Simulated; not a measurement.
All-electron atom: Ac0.9+ in [Rn] 6d1 7s(up 1, down 0.1) (fractional occupations, a model configuration). Calculated with a radial shooting solver on a logarithmic mesh with Libxc functionals: scalar-relativistic Kohn-Sham, r2SCAN, spin-polarised, spherical densities, finite nucleus; open shells are filled with parallel spins first (spin-orbit coupling, left out, can overturn this in heavy ions); meta-GGA in the generalised Kohn-Sham scheme; Fermi nuclear charge, rms radius 5.6697 fm.

Unscreened Slater integrals over Kohn-Sham orbitals (hartree). They are taken over the spin-up orbitals.

F0(6d,6d): 0.28092
F2(6d,6d): 0.14710
F4(6d,6d): 0.097130
F0(6d,7s): 0.24496
G2(6d,7s): 0.097252
F0(6d,6p): 0.33433
F2(6d,6p): 0.15056
G1(6d,6p): 0.15693
G3(6d,6p): 0.097920
F0(6d,6s): 0.34739
G2(6d,6s): 0.073511
F0(7s,7s): 0.22469
F0(7s,6p): 0.27253
G1(7s,6p): 0.028860
F0(7s,6s): 0.27955
G0(7s,6s): 0.012669
F0(6p,6p): 0.45326
F2(6p,6p): 0.24708
F0(6p,6s): 0.49529
G1(6p,6s): 0.31023
F0(6s,6s): 0.55735

Derived for the open shells (J is the average intra-shell exchange parameter used in DFT+U). 6d: Racah B = F2/49 - 5 F4/441 = 0.001901 hartree, C = 35 F4/441 = 0.007709 hartree, C/B = 4.06, F4/F2 = 0.660, J = (F2 + F4)/14 = 0.01744 hartree.

Timing: the run behind this took 1.2 s on one thread (processor not recorded).
